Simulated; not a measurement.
The numbers below are computed, except where a source is named.
Th VIII, configuration [Xe] 4f14 5d(3/2: 4, 5/2: 5) 6s2 6p(1/2: 2, 3/2: 2) (not the ground configuration). Code: a radial shooting solver on a logarithmic mesh with Libxc functionals. Model: Dirac Kohn-Sham, relativistic LDA (MacDonald-Vosko exchange, VWN5 correlation), spin-unpolarised, spherical densities, finite nucleus; Fermi nuclear charge, rms radius 5.7848 fm.

Unscreened Slater integrals over Kohn-Sham orbitals (eV). Large and small components are both included.

\begin{tabular}{lr}
integral & value \\ \hline
F0(6p3/2,6p3/2) & 14.261 \\
F2(6p3/2,6p3/2) & 7.8827 \\
F0(6p3/2,6p1/2) & 14.863 \\
G2(6p3/2,6p1/2) & 7.8356 \\
F0(6p3/2,6s1/2) & 15.330 \\
G1(6p3/2,6s1/2) & 9.4561 \\
F0(6p3/2,5d5/2) & 17.097 \\
F2(6p3/2,5d5/2) & 6.1340 \\
G1(6p3/2,5d5/2) & 1.8289 \\
G3(6p3/2,5d5/2) & 1.8004 \\
F0(6p1/2,6p1/2) & 15.601 \\
F0(6p1/2,6s1/2) & 16.182 \\
G1(6p1/2,6s1/2) & 11.208 \\
F0(6p1/2,5d5/2) & 18.411 \\
G3(6p1/2,5d5/2) & 2.5432 \\
F0(6s1/2,6s1/2) & 16.863 \\
F0(6s1/2,5d5/2) & 19.572 \\
G2(6s1/2,5d5/2) & 3.6617 \\
F0(5d5/2,5d5/2) & 26.472 \\
F2(5d5/2,5d5/2) & 14.072 \\
F4(5d5/2,5d5/2) & 9.5957 \\
\end{tabular}

Time and hardware: the calculation behind this took 0.13 s of wall time on one thread (processor not recorded).
